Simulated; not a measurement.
Results of a calculation; reference values are marked as such.
Am, 95 electrons, occupied as [Rn] 5f7 7s2.

Level of theory: Dirac Kohn-Sham, exchange-only B88, spin-unpolarised, spherical densities, finite nucleus; open shells are shared between the two j in proportion to 2j + 1; Fermi nuclear charge, rms radius 5.9048 fm (a radial shooting solver on a logarithmic mesh with Libxc functionals).

Energy parts (eV):
part                   energy
total              -829734.45
kinetic            1033002.00
electron-nucleus  -2157209.62
Hartree             308194.17
exchange            -13721.00

Orbitals (lengths in bohr, moments of r in powers of bohr; r(max) is where P^2 peaks):
\begin{tabular}{lrrrrr}
orbital & occ. & eigenvalue (eV) & <r^4> & r(max) & small-component weight \\ \hline
1s1/2 & 2 & -125086.3 & 1.652e-07 & 0.007664 & 1.37e-01 \\
2s1/2 & 2 & -23649.82 & 0.00002204 & 0.04622 & 3.26e-02 \\
2p1/2 & 2 & -22860.21 & 0.00001244 & 0.03265 & 3.28e-02 \\
2p3/2 & 4 & -18365.03 & 0.00002483 & 0.04198 & 2.73e-02 \\
3s1/2 & 2 & -6029.767 & 0.0007823 & 0.1307 & 1.12e-02 \\
3p1/2 & 2 & -5663.240 & 0.0006579 & 0.1206 & 1.12e-02 \\
3p3/2 & 4 & -4618.814 & 0.001087 & 0.1391 & 9.60e-03 \\
3d3/2 & 4 & -4033.543 & 0.0006822 & 0.1067 & 9.50e-03 \\
3d5/2 & 6 & -3825.454 & 0.0007862 & 0.1115 & 9.10e-03 \\
4s1/2 & 2 & -1562.901 & 0.01562 & 0.2903 & 4.13e-03 \\
4p1/2 & 2 & -1394.749 & 0.01574 & 0.2857 & 4.03e-03 \\
4p3/2 & 4 & -1118.035 & 0.02474 & 0.3212 & 3.41e-03 \\
4d3/2 & 4 & -849.2848 & 0.02546 & 0.3084 & 3.20e-03 \\
4d5/2 & 6 & -798.9250 & 0.02878 & 0.3184 & 3.05e-03 \\
4f5/2 & 6 & -445.1369 & 0.02900 & 0.2687 & 2.71e-03 \\
4f7/2 & 8 & -431.6517 & 0.03077 & 0.2731 & 2.65e-03 \\
5s1/2 & 2 & -349.7990 & 0.2705 & 0.5979 & 1.37e-03 \\
5p1/2 & 2 & -282.6502 & 0.3196 & 0.6129 & 1.27e-03 \\
5p3/2 & 4 & -214.5335 & 0.5084 & 0.6853 & 1.05e-03 \\
5d3/2 & 4 & -115.7509 & 0.8347 & 0.7344 & 8.50e-04 \\
5d5/2 & 6 & -105.6088 & 0.9596 & 0.7578 & 8.01e-04 \\
5f5/2 & 3 & -2.1660 & 16.74 & 0.9490 & 3.64e-04 \\
5f7/2 & 4 & -1.0203 & 27.32 & 0.9692 & 3.40e-04 \\
6s1/2 & 2 & -49.5045 & 6.769 & 1.268 & 3.28e-04 \\
6p1/2 & 2 & -30.0570 & 11.37 & 1.381 & 2.59e-04 \\
6p3/2 & 4 & -19.4944 & 22.26 & 1.590 & 1.87e-04 \\
6d3/2 & 0 & -0.8087 & 930.9 & 2.392 & 4.74e-05 \\
6d5/2 & 0 & -0.4514 & 2090 & 2.609 & 3.62e-05 \\
7s1/2 & 2 & -3.2990 & 645.6 & 3.457 & 3.23e-05 \\
7p1/2 & 0 & -0.9132 & 3687 & 4.702 & 1.37e-05 \\
\end{tabular}

The highest occupied level is 5f7/2 at -1.020 eV. The density falls to 0.001 e/bohr^3 at r = 5.23 bohr. The electron density at the nucleus is 7.885e+06 e/bohr^3. Summed over all electrons, <r^2> = 99.11 bohr^2, which gives a Langevin (diamagnetic) susceptibility term of -78.5 x 10^-6 cm^3/mol.

Timing: the run behind this needed 0.33 s on one thread (processor not recorded).
